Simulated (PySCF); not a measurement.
Gas-phase reaction: 4 InH + C4H8 (1-butene) = 4 InCH3

Method: PySCF energies (xtb for GFN2) plus ideal-gas RRHO corrections (1 bar). S°(298 K) at PBE0/def2-TZVP differs from the NASA 1993 table for C4H8 (1-butene) (-15 J/mol/K); whether the harmonic model or the table's entry is off was not settled. † marks an energy on the PBE0/def2-TZVP geometry and frequencies; other levels use their own. MP2 freezes the core. All species are closed-shell singlets. In: scalar-relativistic def2 core potential, no spin-orbit coupling. InH, InCH3: computed as isolated molecules; such fragments, hydroxides, amides, oligomers or adducts are transient or little studied in the gas. MP2 isn't extrapolated to the basis-set limit; its ΔH°(298 K) is -162.6 kJ in def2-SVP and -222.6 kJ in def2-TZVPP. The harmonic model lacks anharmonicity and excited electronic states, which grow with temperature; levels with a mode under 35 cm⁻¹ are left out. Internal rotation in C4H8 (1-butene) is treated as a harmonic vibration of one conformer, which makes the entropy rough.

| level | ΔE electronic, kJ | ΔH°(298 K), kJ | ΔS°(298 K), J/K | ΔG°(800 K), kJ |
|---|---|---|---|---|
| BLYP/def2-TZVP† | -186 | -160 | -86 | -92 |
| GFN2-xTB | 69 | 97 | -79 | 160 |
| M06-2X/def2-TZVP† | -219 | -193 | -86 | -125 |
| MP2/def2-SVP† | -189 | -163 | -86 | -95 |
| MP2/def2-TZVPP† | -249 | -223 | -86 | -155 |
| r2SCAN/def2-TZVP† | -215 | -189 | -86 | -121 |
| ωB97M-V/def2-TZVP† | -197 | -171 | -86 | -103 |
ΔH° is lowest at MP2/def2-TZVPP† and highest at GFN2-xTB. No reference value is set beside these.
